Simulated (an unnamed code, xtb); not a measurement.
# C4H4F2N2: 10 structures ranked

10 gas-phase structures of C4H4F2N2, from a drawn sample of its isomers (lower ones may exist). Each was relaxed with GFN2-xTB; where two conformers were screened, the lower at r2SCAN-D4/def2-SVP is listed:

A. `FCc1cn[nH]c1F`, a singlet
B. `Cn1cc(F)nc1F`, a singlet
C. `Cn1ncc(F)c1F`, a singlet
D. `FC(F)C1=NCC=N1`, a singlet
E. `FC(F)c1cc[nH]n1`, a singlet
F. `Cn1cc(F)c(F)n1`, a singlet
G. `FCc1[nH]cnc1F`, a singlet
H. `FC(F)c1ncc[nH]1`, a singlet
I. `Cn1cnc(F)c1F`, a singlet
J. `FC(F)c1cn[nH]c1`, a singlet

Make a reasoned guess at their ranking by r2SCAN-D4/def2-SVP single-point energy.

Calculated order at r2SCAN-D4/def2-SVP: H (0.000), B (0.392), G (0.393), E (0.466), J (0.534), I (0.735), D (1.032), A (1.089), F (1.185), C (1.320) eV. Less than 1 kcal/mol parts B and G, so the order within that pair means little.

Energies above the lowest of each column, in eV; the last columns are at PBE0-D3(BJ)/def2-SVP geometries and were run for some of them only (a dash: not run or not comparable):

| structure | GFN2-xTB | HF/STO-3G | r2SCAN-D4/def2-SVP | PBE0-D3(BJ)/def2-SVP | CCSD(T)/def2-SVP + ΔMP2/def2-TZVPP |
| --- | --- | --- | --- | --- | --- |
| H | 0.203 | 0.234 | 0.000 | 0.000 | 0.000 |
| B | 0.000 | 0.000 | 0.392 | 0.350 | 0.578 |
| G | 0.235 | 0.327 | 0.393 | 0.299 | 0.369 |
| E | 0.707 | 0.555 | 0.466 | 0.466 | 0.471 |
| J | 0.700 | 0.592 | 0.534 | 0.508 | 0.523 |
| I | 0.212 | 0.186 | 0.735 | 0.716 | – |
| D | 1.230 | 0.745 | 1.032 | – | – |
| A | 0.832 | 0.726 | 1.089 | – | – |
| F | 0.679 | 0.570 | 1.185 | – | – |
| C | 0.742 | 0.589 | 1.320 | – | – |

CCSD(T)/def2-SVP + ΔMP2/def2-TZVPP puts H lowest of those it was run on; GFN2-xTB picks B, HF/STO-3G picks B. CCSD(T)/def2-SVP + ΔMP2/def2-TZVPP orders those it was run on as H (0.000), G (0.369), E (0.471), J (0.523), B (0.578) eV. Flexible structures stand in one conformer each, not always the lowest. Frequencies (GFN2-xTB) were run for B, E, G, H, J alone. ΔMP2 is the change of the MP2 energy from the smaller to the larger basis.

Over these structures GFN2-xTB departs from r2SCAN-D4/def2-SVP by 0.291 eV on average once a common shift is removed. The r2SCAN-D4/def2-SVP energy: about 1.6 s on a shared host (unnamed code).

Hardware for the timed runs behind this: 4 threads of Arm Neoverse V1. The machines were shared with other jobs. The unnamed code was a development build.
